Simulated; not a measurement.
The geometry has C3v symmetry (within 0.05 Å) and had no frequency check at the DFT level, so a distortion to lower symmetry isn't ruled out.

Species: SeSi28H36 (central Si replaced) (charge 0, multiplicity 1).

These are PBE-D3(BJ)/def2-SVP values and carry that method's errors. No frequencies were computed at this level.

Input:
```yaml
crystal:
  periodic: [false, false, false]
  atoms:
    - { symbol: Se, position_ang: [0.43937, -0.439805, 0.439884] }
    - { symbol: Si, position_ang: [-1.684785, -1.769428, 1.769206] }
    - { symbol: Si, position_ang: [-1.602745, 1.604148, -1.603727] }
    - { symbol: Si, position_ang: [1.768907, -1.769687, -1.684414] }
    - { symbol: Si, position_ang: [1.770284, 1.683285, 1.770215] }
    - { symbol: Si, position_ang: [-2.798647, -2.682667, -0.1005] }
    - { symbol: Si, position_ang: [-2.926991, 0.183988, -2.928301] }
    - { symbol: Si, position_ang: [-2.797015, 0.100306, 2.684415] }
    - { symbol: Si, position_ang: [-2.926647, 2.927719, -0.182286] }
    - { symbol: Si, position_ang: [-0.100617, -2.683727, -2.797712] }
    - { symbol: Si, position_ang: [0.080509, -2.900436, 2.898518] }
    - { symbol: Si, position_ang: [-0.181248, 2.928775, -2.926545] }
    - { symbol: Si, position_ang: [-0.098985, 2.797335, 2.684015] }
    - { symbol: Si, position_ang: [2.898828, -2.899854, 0.081122] }
    - { symbol: Si, position_ang: [2.683631, 0.099505, -2.797811] }
    - { symbol: Si, position_ang: [2.898913, -0.083071, 2.900174] }
    - { symbol: Si, position_ang: [2.685779, 2.795854, -0.099132] }
    - { symbol: Si, position_ang: [-4.081766, -1.343099, -1.55902] }
    - { symbol: Si, position_ang: [-4.08089, 1.55887, 1.345658] }
    - { symbol: Si, position_ang: [-1.474648, -4.038313, -1.473636] }
    - { symbol: Si, position_ang: [-1.557923, -1.343996, -4.081936] }
    - { symbol: Si, position_ang: [-1.471353, 1.472433, 4.039351] }
    - { symbol: Si, position_ang: [-1.558112, 4.081561, 1.346148] }
    - { symbol: Si, position_ang: [1.522858, -4.16644, 1.522781] }
    - { symbol: Si, position_ang: [1.523752, -1.526558, 4.16552] }
    - { symbol: Si, position_ang: [1.345888, 1.559429, -4.081132] }
    - { symbol: Si, position_ang: [1.346478, 4.081141, -1.555866] }
    - { symbol: Si, position_ang: [4.165078, -1.52521, 1.524338] }
    - { symbol: Si, position_ang: [4.039807, 1.471354, -1.473183] }
    - { symbol: H, position_ang: [-3.668836, -3.568416, 0.730805] }
    - { symbol: H, position_ang: [-3.969857, 0.44605, -3.971321] }
    - { symbol: H, position_ang: [-3.666974, -0.730832, 3.570528] }
    - { symbol: H, position_ang: [-3.969514, 3.970585, -0.44472] }
    - { symbol: H, position_ang: [0.73056, -3.570204, -3.667267] }
    - { symbol: H, position_ang: [-0.665695, -3.812631, 3.809974] }
    - { symbol: H, position_ang: [-0.442468, 3.972685, -3.968733] }
    - { symbol: H, position_ang: [0.73263, 3.667103, 3.569879] }
    - { symbol: H, position_ang: [3.810731, -3.811686, -0.664977] }
    - { symbol: H, position_ang: [3.569014, -0.732209, -3.667983] }
    - { symbol: H, position_ang: [3.810874, 0.66224, 3.812585] }
    - { symbol: H, position_ang: [3.572449, 3.664891, 0.732378] }
    - { symbol: H, position_ang: [-4.783872, -2.38943, -2.334174] }
    - { symbol: H, position_ang: [-5.192186, -0.750992, -0.799982] }
    - { symbol: H, position_ang: [-5.192176, 0.800087, 0.754858] }
    - { symbol: H, position_ang: [-4.781727, 2.334805, 2.392274] }
    - { symbol: H, position_ang: [-2.381743, -4.762948, -2.380596] }
    - { symbol: H, position_ang: [-0.784038, -5.135623, -0.782258] }
    - { symbol: H, position_ang: [-2.333285, -2.389921, -4.784399] }
    - { symbol: H, position_ang: [-0.797981, -0.75243, -5.192028] }
    - { symbol: H, position_ang: [-2.377279, 2.378566, 4.766418] }
    - { symbol: H, position_ang: [-0.778877, 0.779833, 5.134719] }
    - { symbol: H, position_ang: [-2.334278, 4.781177, 2.393447] }
    - { symbol: H, position_ang: [-0.800166, 5.193795, 0.756051] }
    - { symbol: H, position_ang: [0.828748, -5.258155, 0.828032] }
    - { symbol: H, position_ang: [2.4388, -4.877184, 2.43885] }
    - { symbol: H, position_ang: [0.830565, -0.833868, 5.259132] }
    - { symbol: H, position_ang: [2.44036, -2.443857, 4.873876] }
    - { symbol: H, position_ang: [0.754047, 0.801708, -5.192596] }
    - { symbol: H, position_ang: [2.392994, 2.334668, -4.782009] }
    - { symbol: H, position_ang: [0.754517, 5.190577, -0.795269] }
    - { symbol: H, position_ang: [2.392537, 4.784327, -2.330365] }
    - { symbol: H, position_ang: [4.874859, -2.442091, 2.440218] }
    - { symbol: H, position_ang: [5.257537, -0.831114, 0.830743] }
    - { symbol: H, position_ang: [5.136366, 0.779037, -0.782314] }
    - { symbol: H, position_ang: [4.765353, 2.378246, -2.379615] }
basis:
  gaussian: { orbitals: def2-svp }
hamiltonian:
  xc: pbe
  dispersion: d3bj
relax:
  max_steps: 150
  f_tol: 0.02
scf:
  lower_state_search: light
```

Output:

```
[...]
mean field evaluation 2: about -286275.7714 eV, gradient 9.6e1 eV
mean field evaluation 4: about -286310.0479 eV, gradient 2.9e1 eV
mean field evaluation 8: about -286313.9677 eV, gradient 1.0e0 eV
mean field evaluation 16: about -286313.0035 eV, gradient 1.2e-1 eV
mean field evaluation 32: about -286305.0127 eV, gradient 2.7e1 eV
mean field -286313.00361285 eV, -10521.8088128481 hartree, gradient 1.6e-5 eV, S^2 0.000000; 3 other end points of the search recorded, 0 dependent functions left out
reference -286313.00371086 eV, -10521.8088164500 hartree; 231, 231 occupied and 485, 485 virtual orbitals, 7922 factors
relax step   1: F+E_penalty+E_count = -286318.08551581 eV  Δ(F+E_penalty+E_count) = +0.000e0 eV  max|allowed force component| = 1.555e0 eV/Å  Δτ_max = 0.0000 Å  (88 SCF iters, accepted)
these checks for a lower state are left out or cut short: starts, cluster_reference, orbital_swaps, neighbouring_geometries, increment
7922 factors; their error is unknown
mean field -286314.69781102 eV, -10521.8710734825 hartree, gradient 2.5e-5 eV, S^2 0.000000; 0 other end points of the search recorded, 0 dependent functions left out
reference -286314.69790923 eV, -10521.8710770917 hartree; 231, 231 occupied and 485, 485 virtual orbitals, 7922 factors
relax step   2: F+E_penalty+E_count = -286319.76359876 eV  Δ(F+E_penalty+E_count) = -1.678e0 eV  max|allowed force component| = 1.034e0 eV/Å  Δτ_max = 0.1949 Å  (42 SCF iters, accepted)
these checks for a lower state are left out or cut short: starts, cluster_reference, orbital_swaps, neighbouring_geometries, increment
7922 factors; their error is unknown
mean field -286315.41620064 eV, -10521.8974738139 hartree, gradient 1.5e-5 eV, S^2 0.000000; 0 other end points of the search recorded, 0 dependent functions left out
reference -286315.41629870 eV, -10521.8974774177 hartree; 231, 231 occupied and 485, 485 virtual orbitals, 7922 factors
relax step   3: F+E_penalty+E_count = -286320.53056945 eV  Δ(F+E_penalty+E_count) = -7.670e-1 eV  max|allowed force component| = 3.758e-1 eV/Å  Δτ_max = 0.1960 Å  (43 SCF iters, accepted)
these checks for a lower state are left out or cut short: starts, cluster_reference, orbital_swaps, neighbouring_geometries, increment
7922 factors; their error is unknown
mean field evaluation 64: about -286315.6289 eV, gradient 1.5e-5 eV
mean field -286315.62888752 eV, -10521.9052899128 hartree, gradient 1.9e-5 eV, S^2 0.000000; 0 other end points of the search recorded, 0 dependent functions left out
reference -286315.62898519 eV, -10521.9052935021 hartree; 231, 231 occupied and 485, 485 virtual orbitals, 7922 factors
relax step   4: F+E_penalty+E_count = -286320.77982763 eV  Δ(F+E_penalty+E_count) = -2.493e-1 eV  max|allowed force component| = 1.718e-1 eV/Å  Δτ_max = 0.1984 Å  (37 SCF iters, accepted)
these checks for a lower state are left out or cut short: starts, cluster_reference, orbital_swaps, neighbouring_geometries, increment
7922 factors; their error is unknown
mean field -286315.75829295 eV, -10521.9100454745 hartree, gradient 3.2e-5 eV, S^2 0.000000; 0 other end points of the search recorded, 0 dependent functions left out
reference -286315.75839013 eV, -10521.9100490459 hartree; 231, 231 occupied and 485, 485 virtual orbitals, 7922 factors
relax step   5: F+E_penalty+E_count = -286320.93763736 eV  Δ(F+E_penalty+E_count) = -1.578e-1 eV  max|allowed force component| = 1.078e-1 eV/Å  Δτ_max = 0.1944 Å  (36 SCF iters, accepted)
these checks for a lower state are left out or cut short: starts, cluster_reference, orbital_swaps, neighbouring_geometries, increment
7922 factors; their error is unknown
mean field -286315.74275864 eV, -10521.9094745992 hartree, gradient 2.0e-5 eV, S^2 0.000000; 0 other end points of the search recorded, 0 dependent functions left out
reference -286315.74285555 eV, -10521.9094781607 hartree; 231, 231 occupied and 485, 485 virtual orbitals, 7922 factors
relax step   6: F+E_penalty+E_count = -286320.94455997 eV  Δ(F+E_penalty+E_count) = -6.923e-3 eV  max|allowed force component| = 1.010e-1 eV/Å  Δτ_max = 0.1246 Å  (38 SCF iters, accepted)
these checks for a lower state are left out or cut short: starts, cluster_reference, orbital_swaps, neighbouring_geometries, increment
7922 factors; their error is unknown
mean field -286315.78056200 eV, -10521.9108638469 hartree, gradient 1.1e-5 eV, S^2 0.000000; 0 other end points of the search recorded, 0 dependent functions left out
reference -286315.78065894 eV, -10521.9108674094 hartree; 231, 231 occupied and 485, 485 virtual orbitals, 7922 factors
relax step   7: F+E_penalty+E_count = -286320.97586163 eV  Δ(F+E_penalty+E_count) = -3.130e-2 eV  max|allowed force component| = 4.834e-2 eV/Å  Δτ_max = 0.0274 Å  (38 SCF iters, accepted)
these checks for a lower state are left out or cut short: starts, cluster_reference, orbital_swaps, neighbouring_geometries, increment
7922 factors; their error is unknown
mean field -286315.78238599 eV, -10521.9109308776 hartree, gradient 1.9e-5 eV, S^2 0.000000; 0 other end points of the search recorded, 0 dependent functions left out
reference -286315.78248296 eV, -10521.9109344411 hartree; 231, 231 occupied and 485, 485 virtual orbitals, 7922 factors
relax step   8: F+E_penalty+E_count = -286320.98000016 eV  Δ(F+E_penalty+E_count) = -4.139e-3 eV  max|allowed force component| = 2.820e-2 eV/Å  Δτ_max = 0.0179 Å  (39 SCF iters, accepted)
these checks for a lower state are left out or cut short: starts, cluster_reference, orbital_swaps, neighbouring_geometries, increment
7922 factors; their error is unknown
mean field evaluation 96: about -286315.7815 eV, gradient 3.9e-1 eV
mean field -286315.78186618 eV, -10521.9109117749 hartree, gradient 2.6e-5 eV, S^2 0.000000; 0 other end points of the search recorded, 0 dependent functions left out
reference -286315.78196318 eV, -10521.9109153395 hartree; 231, 231 occupied and 485, 485 virtual orbitals, 7922 factors
relax step   9: F+E_penalty+E_count = -286320.98346742 eV  Δ(F+E_penalty+E_count) = -3.467e-3 eV  max|allowed force component| = 1.387e-2 eV/Å  Δτ_max = 0.0403 Å  (36 SCF iters, accepted)
these checks for a lower state are left out or cut short: starts, cluster_reference, orbital_swaps, neighbouring_geometries, increment
7922 factors; their error is unknown
mean field -286315.77897382 eV, -10521.9108054826 hartree, gradient 1.6e-5 eV, S^2 0.000000; 0 other end points of the search recorded, 0 dependent functions left out
reference -286315.77907081 eV, -10521.9108090468 hartree; 231, 231 occupied and 485, 485 virtual orbitals, 7922 factors
relax step  10: F+E_penalty+E_count = -286320.98421333 eV  Δ(F+E_penalty+E_count) = -7.459e-4 eV  max|allowed force component| = 6.098e-3 eV/Å  Δτ_max = 0.0199 Å  (38 SCF iters, accepted)
7922 factors; their error is unknown
mean field evaluation 128: about -286315.7790 eV, gradient 1.3e-3 eV
mean field -286315.77897382 eV, -10521.9108054826 hartree, gradient 1.7e-5 eV, S^2 0.000000; 4 other end points of the search recorded, 0 dependent functions left out
reference -286315.77907081 eV, -10521.9108090468 hartree; 231, 231 occupied and 485, 485 virtual orbitals, 7922 factors
Total energy: -286320.98431031 eV, -10522.1020980704 hartree
Atom 0 at    -0.023642     0.023941    -0.023120 Å, force    -0.004759     0.004938    -0.004868 eV/Å
Atom 1 at    -1.335320    -1.457650     1.457658 Å, force     0.001713     0.002591    -0.002579 eV/Å
Atom 2 at    -1.746373     1.747723    -1.747300 Å, force    -0.001054     0.000857    -0.001213 eV/Å
Atom 3 at     1.456926    -1.457233    -1.335065 Å, force    -0.002861     0.002835     0.001795 eV/Å
Atom 4 at     1.458664     1.333996     1.458684 Å, force    -0.002359    -0.001701    -0.002373 eV/Å
Atom 5 at    -2.694650    -2.678941    -0.026344 Å, force     0.003077     0.003121    -0.005944 eV/Å
Atom 6 at    -2.888444     0.084921    -2.889596 Å, force     0.002070    -0.002347     0.002122 eV/Å
Atom 7 at    -2.693251     0.026448     2.680443 Å, force     0.002926     0.005961    -0.003063 eV/Å
Atom 8 at    -2.887910     2.889094    -0.083496 Å, force     0.001982    -0.002027     0.002502 eV/Å
Atom 9 at    -0.026719    -2.679746    -2.693670 Å, force    -0.005956     0.003156     0.003067 eV/Å
Atom 10 at     0.062695    -2.787653     2.786202 Å, force     0.005292     0.002578    -0.002465 eV/Å
Atom 11 at    -0.082684     2.889999    -2.887936 Å, force     0.002367    -0.001996     0.002043 eV/Å
Atom 12 at    -0.024875     2.693232     2.680633 Å, force    -0.006085    -0.003017    -0.002966 eV/Å
Atom 13 at     2.786144    -2.786524     0.063113 Å, force    -0.002537     0.002722     0.005214 eV/Å
Atom 14 at     2.679505     0.026166    -2.693995 Å, force    -0.003082     0.006098     0.002908 eV/Å
Atom 15 at     2.786873    -0.064768     2.788096 Å, force    -0.002284    -0.005263    -0.002420 eV/Å
Atom 16 at     2.681619     2.692146    -0.025012 Å, force    -0.003261    -0.002890    -0.005980 eV/Å
Atom 17 at    -4.060765    -1.418378    -1.490959 Å, force     0.003737     0.004763    -0.000712 eV/Å
Atom 18 at    -4.059995     1.490733     1.420273 Å, force     0.003927     0.000743    -0.004833 eV/Å
Atom 19 at    -1.458756    -4.079301    -1.457659 Å, force    -0.001147    -0.004215    -0.001205 eV/Å
Atom 20 at    -1.490025    -1.419187    -4.061105 Å, force    -0.000773     0.004755     0.003664 eV/Å
Atom 21 at    -1.455285     1.456080     4.080647 Å, force    -0.001271     0.001160     0.004139 eV/Å
Atom 22 at    -1.489691     4.060124     1.421273 Å, force    -0.000657    -0.003892    -0.004946 eV/Å
Atom 23 at     1.517483    -4.142082     1.517179 Å, force     0.000995     0.002009     0.000912 eV/Å
Atom 24 at     1.518646    -1.521040     4.141748 Å, force     0.000907    -0.000956    -0.002083 eV/Å
Atom 25 at     1.420314     1.491425    -4.060591 Å, force    -0.004777     0.000731     0.003843 eV/Å
Atom 26 at     1.421615     4.059998    -1.488349 Å, force    -0.004797    -0.003875    -0.000819 eV/Å
Atom 27 at     4.141297    -1.519784     1.519322 Å, force    -0.002003    -0.001066     0.000953 eV/Å
Atom 28 at     4.080682     1.455364    -1.456667 Å, force     0.004154     0.001083    -0.001132 eV/Å
Atom 29 at    -3.592571    -3.513318     0.861089 Å, force    -0.002097     0.000590     0.001239 eV/Å
Atom 30 at    -3.912388     0.534493    -3.913738 Å, force    -0.000475     0.000098    -0.000443 eV/Å
Atom 31 at    -3.590754    -0.861057     3.515200 Å, force    -0.002104    -0.001256    -0.000619 eV/Å
Atom 32 at    -3.911676     3.913661    -0.532468 Å, force    -0.000416     0.000427    -0.000142 eV/Å
Atom 33 at     0.861174    -3.514652    -3.590648 Å, force     0.001260     0.000619    -0.002074 eV/Å
Atom 34 at    -0.799953    -3.667054     3.665038 Å, force    -0.002263    -0.003846     0.003787 eV/Å
Atom 35 at    -0.531407     3.915277    -3.911102 Å, force    -0.000176     0.000479    -0.000452 eV/Å
Atom 36 at     0.862828     3.590684     3.515213 Å, force     0.001229     0.002122    -0.000558 eV/Å
Atom 37 at     3.665226    -3.665322    -0.799904 Å, force     0.003744    -0.003798    -0.002298 eV/Å
Atom 38 at     3.513617    -0.862033    -3.591417 Å, force    -0.000625    -0.001271    -0.002072 eV/Å
Atom 39 at     3.666170     0.797015     3.667880 Å, force     0.003804     0.002243     0.003806 eV/Å
Atom 40 at     3.516738     3.589208     0.862585 Å, force    -0.000568     0.002141     0.001239 eV/Å
Atom 41 at    -4.672647    -2.459857    -2.401617 Å, force    -0.002001    -0.003845    -0.000449 eV/Å
Atom 42 at    -5.191124    -0.771141    -0.738874 Å, force     0.000874    -0.001601     0.001545 eV/Å
Atom 43 at    -5.190247     0.737893     0.773731 Å, force     0.000891    -0.001590     0.001562 eV/Å
Atom 44 at    -4.671786     2.401830     2.461409 Å, force    -0.002045     0.000487     0.003825 eV/Å
Atom 45 at    -2.425220    -4.720629    -2.424311 Å, force     0.000622    -0.000770     0.000624 eV/Å
Atom 46 at    -0.727951    -5.171321    -0.726376 Å, force     0.002297     0.000647     0.002279 eV/Å
Atom 47 at    -2.400833    -2.460302    -4.673367 Å, force    -0.000437    -0.003842    -0.002011 eV/Å
Atom 48 at    -0.736822    -0.772542    -5.191063 Å, force     0.001547    -0.001584     0.000885 eV/Å
Atom 49 at    -2.420501     2.421853     4.725130 Å, force     0.000632    -0.000625     0.000802 eV/Å
Atom 50 at    -0.722882     0.722765     5.170241 Å, force     0.002279    -0.002291    -0.000661 eV/Å
Atom 51 at    -2.400936     4.670209     2.463322 Å, force    -0.000448     0.002049     0.003803 eV/Å
Atom 52 at    -0.737586     5.191605     0.776024 Å, force     0.001642    -0.000911     0.001535 eV/Å
Atom 53 at     0.795723    -5.245269     0.794680 Å, force    -0.001635    -0.000179    -0.001636 eV/Å
Atom 54 at     2.487882    -4.774139     2.487484 Å, force     0.000029    -0.001433    -0.000001 eV/Å
Atom 55 at     0.797698    -0.800909     5.247019 Å, force    -0.001556     0.001615     0.000150 eV/Å
Atom 56 at     2.489540    -2.492753     4.770853 Å, force    -0.000013    -0.000039     0.001443 eV/Å
Atom 57 at     0.773143     0.739404    -5.191031 Å, force     0.001556    -0.001617     0.000899 eV/Å
Atom 58 at     2.462112     2.401929    -4.672139 Å, force     0.003818     0.000468    -0.002061 eV/Å
Atom 59 at     0.775478     5.189903    -0.734626 Å, force     0.001612    -0.000865     0.001542 eV/Å
Atom 60 at     2.463182     4.672170    -2.398733 Å, force     0.003854     0.001959    -0.000474 eV/Å
Atom 61 at     4.771366    -2.491550     2.489529 Å, force     0.001385    -0.000051    -0.000032 eV/Å
Atom 62 at     5.245814    -0.798528     0.798338 Å, force     0.000145     0.001570    -0.001507 eV/Å
Atom 63 at     5.170988     0.721990    -0.725393 Å, force    -0.000684    -0.002331     0.002308 eV/Å
Atom 64 at     4.724226     2.421587    -2.422064 Å, force     0.000839    -0.000628     0.000655 eV/Å
Dipole moment:     0.331004    -0.331252     0.330760 e Å
```

Cost: very roughly 70 core-minutes.
